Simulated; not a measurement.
Problem. Cn0.5+, 111.5 electrons, occupied as [Rn] 5f14 6d10 7s(up 1, down 0.5) (fractional occupations, a model configuration). Method: scalar-relativistic Kohn-Sham, BLYP, spin-polarised, spherical densities, point nucleus; computed with a radial shooting solver on a logarithmic mesh with Libxc functionals. Some entries of the table are withheld. Estimate them.

orbital,occ.,eigenvalue (eV),<r^2> (bohr^2)
1s up,1,-193817.8,0.0001383
1s down,1,-193817.7,0.0001383
2s up,1,-39474.74,0.002015
2s down,1,-39474.73,0.002015
2p up,3,-29386.20,0.002131
2p down,3,-29386.19,0.002131
3s up,1,-10567.47,0.01317
3s down,1,-10567.46,0.01317
3p up,3,-7883.110,0.01601
3p down,3,-7883.106,0.01601
3d up,5,-6307.157,0.01369
3d down,5,-6307.153,0.01369
4s up,1,-3014.696,0.05892
4s down,1,-3014.690,0.05892
4p up,3,-2149.121,0.07545
4p down,3,-2149.114,0.07545
4d up,5,-1549.659,0.08143
4d down,5,-1549.651,0.08143
4f up,7,-992.9727,0.07364
4f down,7,-992.9654,0.07364
5s up,1,-780.9274,0.2274
5s down,1,-780.9184,0.2274
5p up,3,-493.8454,0.3088
5p down,3,-493.8347,0.3088
5d up,5,-275.8661,0.3970
5d down,5,-275.8509,0.3970
6s up,1,-141.8988,0.9476
6s down,1,-141.8784,0.9474
5f up,7,(1),(2)
5f down,7,(3),(4)
6p up,3,(5),1.526
6p down,3,(6),1.523
7s up,1,-13.6391,6.462
7s down,0.5,-13.3643,6.499
6d up,5,-12.4067,3.520
6d down,5,-12.2298,3.506

Solution. 
(1) 5f up eigenvalue (eV): -76.6937
(2) 5f up <r^2> (bohr^2): 0.5861
(3) 5f down eigenvalue (eV): -76.6748
(4) 5f down <r^2> (bohr^2): 0.5860
(5) 6p up eigenvalue (eV): -65.4860
(6) 6p down eigenvalue (eV): -65.4398

Run time: the calculation behind this needed 0.34 s (wall time) on one thread (processor not recorded).
